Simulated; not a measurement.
Results of a calculation; reference values are marked as such.
Removal energies from the rutherfordium ion Rf10+, [Hg] 5f10 6p4, by Delta-SCF beside the eigenvalue of the level emptied. Code: a radial shooting solver on a logarithmic mesh with Libxc functionals. Model: scalar-relativistic Kohn-Sham, LDA (Slater exchange, Perdew-Wang correlation), spin-polarised, spherical densities, finite nucleus; Fermi nuclear charge, rms radius of each element as measured or else 0.836 A^(1/3) + 0.57 fm. Open shells are filled with parallel spins first.

6p: final configuration [Hg] 5f10 6p3; Delta-SCF (eV) 182.35; -eigenvalue (eV) 174.06
5f: final configuration [Hg] 5f9 6p4; Delta-SCF (eV) 187.62; -eigenvalue (eV) 175.81
6s: final configuration [Xe] 4f14 5d10 5f10 6s1 6p4; Delta-SCF (eV) 237.27; -eigenvalue (eV) 227.65
5d: final configuration [Xe] 4f14 5d9 5f10 6s2 6p4; Delta-SCF (eV) 347.08; -eigenvalue (eV) 334.06

Cost: 5 timed runs behind this took 0.4 to 0.42 s of wall time each (median 0.41 s), on one thread (processor not recorded).
